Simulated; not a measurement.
A set of 12 reactions (substitution), with CCSD(T)/CBS values in kJ/mol:

```
                                                                           reaction     ΔE
                        `[NH2][Al]([OH])[CH]=O` + `BS` → `BSC=O` + `[NH2][AlH][OH]`  -13.9
                                                      `NCSCO` + H–F → `NCSCF` + H₂O   14.3
                                                      `CCCCS` + H–F → `FCCCS` + CH₄   34.7
                                `O[SiH](O)[CH2][GeH3]` + NH₃ → `NC[SiH](O)O` + GeH₄   92.1
                                       `OCC(O)(F)F` + CH₃NH₂ → `CNC(O)(F)F` + CH₃OH    3.2
                                                 `BOC(O)O` + HBr → `OC(O)Br` + `BO`   12.7
`C[CH](C)[Cd][NH2]` + `[F][Al]([SH])[Cl]` → `C[S][Al]([F])[Cl]` + `C[CH2][Cd][NH2]`   12.6
                                        `CBBN` + `CN[SiH2]N` → `CN[SiH2]NC` + `BBN`   86.4
          `N#[C][SnH]([F])[F]` + `[OH][InH][F]` → `N#C[O][InH][F]` + `[F][SnH2][F]`   64.6
                                      `C=C(F)C(F)(F)F` + H–F → `FC(F)(F)F` + `C=CF`    4.2
                                             `OC(O)[SeH]` + `BS` → `BSC(O)O` + H₂Se  -11.6
               `CC[SiH]` + `[NH2][Ga]([SH])[Cl]` → `C[NH][Ga]([SH])[Cl]` + `C[SiH]`   30.3
```

Isolated molecules relaxed with PBE0-D4/def2-TZVP; ΔE leaves out vibrations. CCSD(T)/CBS is the MP2 limit (def2-TZVPP, def2-QZVPP) plus CCSD(T) − MP2 in def2-TZVPP, frozen cores. This one scheme is used for every species. Functionals use def2-TZVPP. B3LYP here is the variant with VWN-RPA as its local correlation; programs differ in this. Elements past krypton have def2 core potentials. For Br, Cd, Ga, Ge, In, Se, Sn outer-core shells are correlated without core-valence functions, which leaves a few kJ/mol of doubt a bond. Scalar relativity is left out up to krypton. One conformer a species, not always the lowest.

(1) Give the mean, mean absolute and largest difference (level minus CCSD(T)/CBS, kJ/mol) for: r2SCAN-D4, PBE0-D4, B3LYP-D4, B2PLYP, PBE, r2SCAN, PBE0, B3LYP, HF/def2-TZVPP, MP2/def2-TZVPP, CCSD(T)/def2-TZVPP, MP2/def2-QZVPP, SCS-MP2/def2-QZVPP, HF/CBS(def2). (An estimate is asked.)

The largest T1 diagnostic in the set is 0.018, for `BSC=O` (customary mark 0.02).

CCSD(T)/CBS is a level of theory with its own doubt, and the functionals carry their triple-zeta basis error, so these figures describe this set and don't rank the functionals.

## Answers

(1) Computed: 
| level | mean | mean absolute | largest |
| --- | --- | --- | --- |
| r2SCAN-D4 | -7.1 | 7.6 | -29.9 |
| PBE0-D4 | -6.2 | 6.2 | -30.8 |
| B3LYP-D4 | -7.2 | 7.4 | -26.8 |
| B2PLYP | -5.2 | 5.5 | -15.4 |
| PBE | -8.5 | 8.9 | -32.3 |
| r2SCAN | -7.4 | 8.1 | -29.9 |
| PBE0 | -6.9 | 7.2 | -31.0 |
| B3LYP | -8.4 | 8.8 | -27.2 |
| HF/def2-TZVPP | -8.6 | 12.6 | -34.1 |
| MP2/def2-TZVPP | 0.9 | 3.0 | -5.4 |
| CCSD(T)/def2-TZVPP | -1.2 | 2.9 | -6.7 |
| MP2/def2-QZVPP | 1.6 | 3.6 | 7.5 |
| SCS-MP2/def2-QZVPP | -0.5 | 1.3 | -3.2 |
| HF/CBS(def2) | -8.7 | 12.6 | -34.2 |

Wall-clock times of runs on species here (2 to 15 atoms): PBE0-D4/def2-TZVPP single point (45 runs), 0.15 to 15 s each on 2 to 4 threads, plus one NVIDIA H100 GPU for one of the runs; r2SCAN-D4/def2-TZVPP single point (45 runs), 0.45 to 19 s each on 2 to 4 threads, plus one NVIDIA H100 GPU for one of the runs; CCSD(T)/def2-QZVPP single point (13 runs), 0.75 s to 3.9 min each on 2 threads, plus one NVIDIA H100 GPU for 2 of the runs; PBE0-D4/def2-TZVP relaxation (45 runs), 0.76 s to 4.9 min each on 2 to 4 threads, plus one NVIDIA H100 GPU for 2 of the runs; CCSD(T)/def2-TZVPP single point (45 runs), 0.25 s to 19 min each on 2 to 4 threads, plus one NVIDIA H100 GPU for 3 of the runs; PBE0-D4/def2-TZVP vibrational analysis (35 runs), 0.8 s to 6.8 min each on 2 to 4 threads. They ran on various AMD EPYC, Arm Neoverse and Intel Xeon processors (where recorded). Some hosts and some GPUs were shared, and the program was a development build.
